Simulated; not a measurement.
Species: Cs+. Configuration: [Kr] 4d10 5s1.75 5p6 5d0.25 (fractional occupations, a model configuration). Calculated with a radial shooting solver on a logarithmic mesh with Libxc functionals: scalar-relativistic Kohn-Sham, r2SCAN, spin-polarised, spherical densities, finite nucleus; open shells are filled with parallel spins first (spin-orbit coupling, left out, can overturn this in heavy ions); meta-GGA in the generalised Kohn-Sham scheme; Fermi nuclear charge, rms radius 4.8041 fm.

Normalised radial functions P(r) = r R(r), r in bohr:

r	4d up	5p down	5d up
0.003577	0.0001	0.0047	0.0000
0.004164	0.0002	0.0061	0.0000
0.004848	0.0003	0.0079	0.0001
0.005644	0.0005	0.0103	0.0001
0.00657	0.0007	0.0133	0.0002
0.007649	0.0011	0.0171	0.0002
0.008904	0.0017	0.0220	0.0004
0.01037	0.0026	0.0282	0.0006
0.01207	0.0039	0.0358	0.0008
0.01405	0.0058	0.0452	0.0013
0.01636	0.0087	0.0565	0.0019
0.01904	0.0129	0.0700	0.0028
0.02217	0.0191	0.0855	0.0041
0.0258	0.0280	0.1028	0.0061
0.03004	0.0408	0.1214	0.0088
0.03497	0.0586	0.1402	0.0126
0.04071	0.0832	0.1573	0.0179
0.0474	0.1163	0.1703	0.0251
0.05518	0.1597	0.1760	0.0344
0.06423	0.2150	0.1707	0.0463
0.07478	0.2828	0.1505	0.0609
0.08705	0.3619	0.1124	0.0778
0.1013	0.4486	0.0557	0.0963
0.117	0.5311	-0.0131	0.1137
0.1363	0.6076	-0.0950	0.1296
0.1586	0.6578	-0.1745	0.1394
0.1847	0.6634	-0.2350	0.1392
0.215	0.6057	-0.2586	0.1248
0.2503	0.4705	-0.2303	0.0932
0.2914	0.2539	-0.1444	0.0440
0.3392	-0.0325	-0.0094	-0.0198
0.3949	-0.3614	0.1500	-0.0907
0.4597	-0.6907	0.2963	-0.1578
0.5351	-0.9699	0.3864	-0.2074
0.623	-1.1529	0.3855	-0.2267
0.7253	-1.2116	0.2794	-0.2068
0.8443	-1.1473	0.0821	-0.1461
0.9829	-0.9873	-0.1679	-0.0505
1.144	-0.7743	-0.4223	0.0694
1.332	-0.5535	-0.6343	0.1997
1.551	-0.3610	-0.7664	0.3237
1.805	-0.2136	-0.8025	0.4280
2.102	-0.1130	-0.7495	0.5031
2.447	-0.0528	-0.6311	0.5424
2.848	-0.0215	-0.4800	0.5440
3.316	-0.0075	-0.3284	0.5144
3.86	-0.0021	-0.2004	0.4659
4.494	-0.0005	-0.1080	0.4037
5.232	-0.0001	-0.0507	0.3298
6.091	0.0000	-0.0204	0.2520
7.091	0.0000	-0.0069	0.1780
8.255	0.0000	-0.0019	0.1143
9.61	0.0000	-0.0004	0.0656
11.19	0.0000	-0.0001	0.0331
13.02	0.0000	0.0000	0.0144

4d up: eigenvalue -82.211 eV, 1 radial node at r = 0.334 bohr, <r> = 0.837 bohr, 90 % of the charge inside 1.26 bohr. 5p down: eigenvalue -19.707 eV, 3 radial nodes at r = 0.114, 0.342, 0.889 bohr, <r> = 2.05 bohr, 90 % of the charge inside 3.02 bohr. 5d up: eigenvalue -4.488 eV, 2 radial nodes at r = 0.324, 1.05 bohr, <r> = 3.67 bohr, 90 % of the charge inside 5.89 bohr.

Cost: the run behind this took 0.18 s of wall time on one thread (processor not recorded).
